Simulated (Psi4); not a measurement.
Input for Psi4:
```
memory 2 GB

molecule mol {
0 1
C     0.895568   -0.626932    0.008948
C     2.362496   -0.211158    0.028295
C    -0.008376    0.594253    0.001829
H     0.672448   -1.235995    0.886785
H     0.694098   -1.230258   -0.878038
H     3.001061   -1.090297    0.033271
Cl   -1.726146    0.108846   -0.020821
H     2.603733    0.384592   -0.849005
H     2.582092    0.378857    0.915103
H     0.135530    1.199972    0.896784
H     0.157393    1.205765   -0.885371
}

set {
  basis 6-31g**
  reference rks
}

energy('cam-b3lyp')
print_variables()
```

What does this run give for the total energy, nuclear repulsion energy, number of basis functions?


The total energy is -578.6677 Eh, the nuclear repulsion energy comes out as 159.3134 Eh and the number of basis functions is 99.
